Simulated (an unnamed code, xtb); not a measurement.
# Relative energy of two structures of C2H9AlS

Structure a: a singlet given by its coordinates. Structure b: `[CH3][AlH2-][SH+]C`, a singlet. Both are isolated molecules in the gas phase, relaxed with PBE0-D4/def2-SVP; the shapes shown needn't be the lowest conformers.

a (Å):

| atom | x (Å) | y (Å) | z (Å) |
| --- | --- | --- | --- |
| C | -0.3490 | 2.1409 | 0.0338 |
| C | -0.6700 | 0.7820 | -0.5853 |
| Al | 0.0974 | -0.8110 | 0.3123 |
| S | -1.0211 | -0.5984 | 2.6259 |
| H | -0.7476 | 2.9874 | -0.5513 |
| H | 0.7379 | 2.2989 | 0.1302 |
| H | -0.7713 | 2.2472 | 1.0497 |
| H | -1.7634 | 0.6543 | -0.6954 |
| H | -0.2876 | 0.7557 | -1.6245 |
| H | 1.5945 | -0.7135 | 0.8785 |
| H | -0.5117 | -2.2529 | -0.0284 |
| H | -0.7648 | 0.7145 | 2.8254 |
| H | -2.2864 | -0.3605 | 2.2123 |

Close contacts (Å): C1–C2 1.53, C2–Al3 1.98, Al3–S4 2.58, C1–H5 1.10, C1–H6 1.10, C1–H7 1.11, C2–H8 1.11, C2–H9 1.11, Al3–H10 1.60, Al3–H11 1.60, S4–H12 1.35, S4–H13 1.35.

b (Å):

```yaml
atoms:
  - { symbol: C, position_ang: [0.2517, 0.9886, -0.7938] }
  - { symbol: C, position_ang: [0.7587, -2.3111, 0.8548] }
  - { symbol: Al, position_ang: [-0.0014, 0.9692, 1.1676] }
  - { symbol: S, position_ang: [-0.6678, -1.4350, 1.5509] }
  - { symbol: H, position_ang: [1.0656, 0.3327, -1.1468] }
  - { symbol: H, position_ang: [-0.6659, 0.7174, -1.3439] }
  - { symbol: H, position_ang: [0.5178, 2.0088, -1.1230] }
  - { symbol: H, position_ang: [-1.3218, 1.6500, 1.7679] }
  - { symbol: H, position_ang: [1.3035, 0.8727, 2.1001] }
  - { symbol: H, position_ang: [-1.5224, -1.6047, 0.5164] }
  - { symbol: H, position_ang: [1.0322, -1.9011, -0.1253] }
  - { symbol: H, position_ang: [1.5839, -2.1415, 1.5589] }
  - { symbol: H, position_ang: [0.5461, -3.3856, 0.7892] }
```

Quicker runs give these differences E(b) − E(a): GFN2-xTB −3.2 kcal/mol; HF/STO-3G −2.5 kcal/mol (at GFN2-xTB geometries); r2SCAN-D4/def2-SVP −1.2 kcal/mol (at GFN2-xTB geometries).

Task: Estimate E(b) − E(a) at the level CCSD(T)/def2-SVP + ΔMP2/def2-TZVPP.

Result: Calculated at CCSD(T)/def2-SVP + ΔMP2/def2-TZVPP: E(b) − E(a) = −4.5 kcal/mol, so structure b lies lower.

Level by level:

| level | geometry | E(b) − E(a) (kcal/mol) | departure from the last row (kcal/mol) | job, with rough time for the two |
| --- | --- | --- | --- | --- |
| GFN2-xTB | GFN2-xTB | −3.2 | +1.3 | optimisation |
| HF/STO-3G | GFN2-xTB | −2.5 | +2.1 | single point, 0.32 s |
| r2SCAN-D4/def2-SVP | GFN2-xTB | −1.2 | +3.3 | single point, 4.5 s |
| PBE0-D4/def2-SVP | PBE0-D4/def2-SVP | −2.9 | +1.7 | optimisation, 100 s |
| HF/def2-SVP | PBE0-D4/def2-SVP | −2.6 | +2.0 | part of the CCSD(T) run |
| MP2/def2-SVP | PBE0-D4/def2-SVP | −1.5 | +3.0 | part of the CCSD(T) run |
| CCSD(T)/def2-SVP | PBE0-D4/def2-SVP | −1.2 | +3.4 | single point |
| CCSD(T)/def2-SVP + ΔMP2/def2-TZVPP | PBE0-D4/def2-SVP | −4.5 |  | single point, 26 s |

The levels shown agree on the order. The largest departure from CCSD(T)/def2-SVP + ΔMP2/def2-TZVPP is that of CCSD(T)/def2-SVP, 3.4 kcal/mol. The last row adds to CCSD(T) the change of the MP2 difference between the two basis sets, here −3.4 kcal/mol, a large step that makes the value less sure.

With harmonic frequencies from PBE0-D4/def2-SVP (ideal gas, rigid rotor, one conformer each, 298.15 K, 1 atm): on the last row, ΔE + ΔZPE = −3.7 kcal/mol. A mode under 50 cm⁻¹ makes harmonic enthalpies and free energies unreliable, so none is given.

The correlated steps freeze 12 core orbitals. Run with the unnamed code, xtb 6.7.1; the last row on 2 threads of Arm Neoverse V1 on a shared host.
